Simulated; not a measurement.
Species: Xe3+. Configuration: [Kr] 4d10 5s2 5p3 (the NIST ground configuration).

Method: scalar-relativistic Kohn-Sham, r2SCAN, spin-polarised, spherical densities, finite nucleus; open shells are filled with parallel spins first (spin-orbit coupling, left out, can overturn this in heavy ions); meta-GGA in the generalised Kohn-Sham scheme; Fermi nuclear charge, rms radius 4.7859 fm; computed with a radial shooting solver on a logarithmic mesh with Libxc functionals.

Energy parts (eV):
total: -202607.174
kinetic: 213065.516
electron-nucleus: -488657.306
Hartree: 78051.180
exchange-correlation: -5066.564

Orbitals (lengths in bohr, moments of r in powers of bohr; r(max) is where P^2 peaks):
orbital  occ.  eigenvalue (eV)   r(max)      <r>
1s up       1        -34465.45  0.01716  0.02666
1s down     1        -34465.22  0.01716  0.02666
2s up       1        -5410.027  0.09691   0.1146
2s down     1        -5409.994  0.09691   0.1146
2p up       3        -4854.790  0.07782   0.1003
2p down     3        -4854.643  0.07782   0.1003
3s up       1        -1140.368   0.2785   0.3057
3s down     1        -1140.255   0.2785   0.3057
3p up       3        -959.8961   0.2726   0.3039
3p down     3        -959.7389   0.2726   0.3039
3d up       5        -692.6420   0.2263   0.2809
3d down     5        -692.4754   0.2263   0.2808
4s up       1        -235.8832   0.6611   0.7170
4s down     1        -235.5111   0.6617   0.7175
4p up       3        -178.3751   0.6930   0.7646
4p down     3        -178.0392   0.6937   0.7646
4d up       5         -94.2576   0.7471   0.8751
4d down     5         -93.7596   0.7474   0.8696
5s up       1         -52.3287    1.594    1.760
5s down     1         -48.4168    1.578    1.744
5p up       3         -38.6375    1.800    1.999
5p down     0         -34.4516    1.787    1.980

The highest occupied level is 5p up at -38.638 eV. The spin density at the nucleus is -3.582 e/bohr^3 (1s -1.050, 2s 0.421, 3s 0.647, 4s 2.055, 5s -5.655). Summed over all electrons, <r^2> = 36.21 bohr^2, which gives a Langevin (diamagnetic) susceptibility term of -28.7 x 10^-6 cm^3/mol.

Run on one thread of a shared host, so times are rough (Intel(R) Xeon(R) Platinum 8375C CPU @ 2.90GHz): 0.2 s of CPU time, 0.2 s wall, 12 iterations on 2213 mesh points.
